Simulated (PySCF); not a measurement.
HISe₂, singlet, geometry from GFN2-xTB (all electrons, no relativity).

The PySCF input:
```python
from pyscf import gto, scf, mcscf, mrpt
import numpy

mol = gto.Mole()
mol.atom = '''
    Se    0.184682    0.164200    1.081019
    I     0.229907   -1.504970   -0.802794
    Se   -0.486339    2.124908    0.161011
    H    -1.928692    1.933748    0.319023
'''
mol.basis = 'sto-3g'
mol.charge = 0
mol.spin = 0
mol.verbose = 4
mol.build()

mf = scf.RHF(mol)
mf.kernel()
mc = mcscf.CASSCF(mf, 4, 2)
mc.fix_spin_(ss=0.0)
mc.kernel()
occ = numpy.linalg.eigvalsh(mc.fcisolver.make_rdm1(mc.ci, mc.ncas, mc.nelecas))[::-1]
ss = mc.fcisolver.spin_square(mc.ci, mc.ncas, mc.nelecas)[0]
print('natural occupations', occ.round(4), ' <S^2>', round(ss, 4))
e2 = mrpt.NEVPT(mc).kernel()
print('E(NEVPT2) = %.10f' % (mc.e_tot + e2))
```

Predict the nuclear repulsion energy from CASSCF(2,4)+NEVPT2/STO-3G (PySCF).

923.2528 Eh

Give the SCF-reference HOMO energy at the level CASSCF(2,4)+NEVPT2/STO-3G.

-7.08 eV

What is the computed NEVPT2 correction (CASSCF(2,4)+NEVPT2/STO-3G)?

-0.0277 Eh

What is the computed total energy (CASSCF(2,4)+NEVPT2/STO-3G)?

-11598.4590 Eh

Give the number of basis functions at the level CASSCF(2,4)+NEVPT2/STO-3G.

64

Predict the SCF-reference dipole moment from CASSCF(2,4)+NEVPT2/STO-3G.

1.51 D
